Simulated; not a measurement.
Reactions of `BC1=CB1`.

Program: an electronic-structure code. Geometries: PBE0-D4/def2-TZVP. ΔE: electronic, gas phase. CCSD(T)/CBS adds triple-zeta CCSD(T) − MP2 to the extrapolated MP2 energy (def2 sets, frozen cores). This one scheme is used for every species, atoms too. DFT in def2-TZVPP. Open shells (•) are unrestricted, without spin–orbit coupling. Spin–orbit coupling would lower the free atoms: a little for B, C. Bonds to Zn are less sure, by a few kJ/mol each and by 10 to 20 or more in all where they break to atoms, as the def2 sets lack core-valence functions. Scalar relativity is left out up to krypton. Each species was taken in one conformer, which may not be the lowest.

```
                                                     reaction  r2SCAN-D4 (kcal/mol)
                               `BC1=CB1` → 2 B• + 2 C• + 4 H•                 793.1
                                        `BC1=CB1` → `BB1C=C1`                  12.7
                  `BC1=CB1` + `CSC(C)C` → `CBC1=CB1` + `CCSC`                 -10.4
          `BC1=CB1` + `CN[SiH2]CN` → `B[SiH2]CN` + `CNC1=CB1`                  29.2
                        `BC1=CB1` + CH₃NH₂ → `CNC1=CB1` + BH₃                  14.0
        `BC1=CB1` + `C[SiH](N)Cl` → `BC[SiH](N)Cl` + `B1C=C1`                  12.5
                      `BC1=CB1` + `C=NO` → `BN=C` + `OC1=CB1`                 -45.3
      `BC1=CB1` + `CC[CH2][ZnH]` → `BC[CH2][ZnH]` + `CC1=CB1`                  10.7
                        `BC1=CB1` + `OCS` → `BSCO` + `B1C=C1`                 -12.5
`BC1=CB1` + `O[SiH2]OC[SiH3]` → `B[SiH2]OC[SiH3]` + `OC1=CB1`                  55.3
```

(1) Give the CCSD(T)/CBS values in the same order. (An estimate is asked.)

Largest T1 diagnostic: 0.016, for `BN=C`.

## Answers

(1) The program gave: 773.9, 11.3, -9.8, 30.1, 13.4, 9.2, -45.1, 8.9, -13.9, 55.4 kcal/mol.

Wall-clock times of runs on species here (4 to 15 atoms): PBE0-D4/def2-TZVPP single point (23 runs), 0.45 to 6 s each on 2 to 4 threads; PBE0-D4/def2-TZVP vibrational analysis (17 runs), 3.5 s to 4.4 min each on 2 to 4 threads, plus one NVIDIA H100 GPU for one of the runs. They ran on various AMD EPYC, Arm Neoverse and Intel Xeon processors (where recorded). Some hosts and some GPUs were shared with other jobs. The program was a development build.
